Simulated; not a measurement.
Reaction (cleavage of the Si–B bond): `F[B]([AlH2])[SiH3]` + `[CH3][AlH][TeH]` → `[CH3][AlH][Te][SiH3]` + `F[BH][AlH2]`

Gas-phase electronic energies from the program, PBE0-D4/def2-TZVP geometries. CBS: MP2 limit from def2 TZ/QZ plus the TZ coupled-cluster correction, frozen cores. Functionals use def2-TZVPP. B3LYP here is the variant with VWN-RPA as its local correlation; programs differ in this. Elements past krypton have def2 core potentials. For Te outer-core shells are correlated without core-valence functions, which leaves a few kJ/mol of doubt a bond. Each species was taken in one conformer, which may not be the lowest.

```
             level  ΔE (kJ/mol)  difference from CCSD(T)/CBS
            PBE-D4        -75.1                         13.8
         r2SCAN-D4        -80.9                          8.0
           PBE0-D4        -82.3                          6.6
          B3LYP-D4        -81.8                          7.1
           ωB97X-V        -82.7                          6.2
           ωB97M-V        -85.8                          3.1
            B2PLYP        -83.9                          5.0
               PBE        -71.3                         17.6
            r2SCAN        -80.0                          8.9
              PBE0        -78.8                         10.1
             B3LYP        -75.6                         13.3
     HF/def2-TZVPP        -89.6                         -0.7
    MP2/def2-TZVPP        -99.2                        -10.3
SCS-MP2/def2-TZVPP        -94.3                         -5.4
   CCSD/def2-TZVPP        -83.2                          5.7
CCSD(T)/def2-TZVPP        -83.5                          5.4
     HF/def2-QZVPP        -90.0                         -1.1
    MP2/def2-QZVPP       -102.4                        -13.5
SCS-MP2/def2-QZVPP        -97.1                         -8.2
      HF/CBS(def2)        -90.0                         -1.1
     MP2/CBS(def2)       -104.6                        -15.7
    CCSD/CBS(def2)        -88.6                          0.3
       CCSD(T)/CBS        -88.9                            0
```

Largest T1 diagnostic among the species: 0.015.

From PBE to PBE0 (25 % exact exchange), in def2-TZVPP and without D4, ΔE moves by −7.5 kJ/mol. The D4 term adds −6.3 kJ/mol with B3LYP and −3.5 kJ/mol with PBE0; it sums over pairs of atoms, weighted by their polarisabilities, and B3LYP, whose exchange is more repulsive, gets the larger term.

CCSD(T)/CBS has its own doubt, a few kJ/mol and more with outer-core shells, so smaller differences from it don't rank the levels.

Wall-clock times of runs on species here (6 to 11 atoms): PBE-D4/def2-TZVPP single point (4 runs), 1.4 to 3.3 s each on 2 to 4 threads; B3LYP-D4/def2-TZVPP single point (4 runs), 1.8 to 8 s each on 2 to 4 threads; wB97X-V/def2-TZVPP single point (4 runs), 4.3 to 12 s each on 2 to 4 threads; wB97M-V/def2-TZVPP single point (4 runs), 6 to 18 s each on 2 to 4 threads; PBE0-D4/def2-TZVP relaxation (4 runs), 8.5 to 95 s each on 2 to 4 threads; PBE0-D4/def2-TZVP vibrational analysis (3 runs), 33 s to 2.2 min each on 2 threads. They ran on Arm Neoverse V1 or Arm Neoverse V2. The hosts were shared, so the times are rough. The program was a development build.
